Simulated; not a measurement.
Reaction (redistribution): `[CH3][Al]([CH3])[CH2]F` + `F[SiH2]OP` → `[CH3][Al]([F])[CH2]F` + `C[SiH2]OP`

Isolated molecules relaxed with PBE0-D4/def2-TZVP; ΔE leaves out vibrations. CBS: MP2 limit from def2 TZ/QZ plus the TZ coupled-cluster correction, frozen cores. Each species was taken in one conformer, which may not be the lowest.

```csv
level,ΔE (kJ/mol)
HF/def2-TZVPP,-43.6
SCS-MP2/def2-TZVPP,-48.4
CCSD/def2-TZVPP,-47.7
SCS-MP2/def2-QZVPP,-48.5
```

(1) What does CCSD(T)/CBS give? (Estimate.)

Largest T1 diagnostic among the species: 0.013.

Answers

(1) The calculation gave: -48.2 kJ/mol. The listed levels differ from it by 4.6, -0.2, 0.5, -0.3 kJ/mol.

In def2-TZVPP, CCSD(T) changes the Hartree–Fock value by −4.4 kJ/mol (the triples alone add −0.3 kJ/mol) and MP2 changes it by −6.1 kJ/mol.

CCSD(T)/CBS has its own doubt, a few kJ/mol and more with outer-core shells, so smaller differences from it don't rank the levels.

Wall times of runs on species here: PBE0-D4/def2-TZVP vibrational analysis (2 runs), 1.8 to 2.6 min each. They ran on 2 to 4 threads of Arm Neoverse V1 or Arm Neoverse V2. Shared hosts; development build.
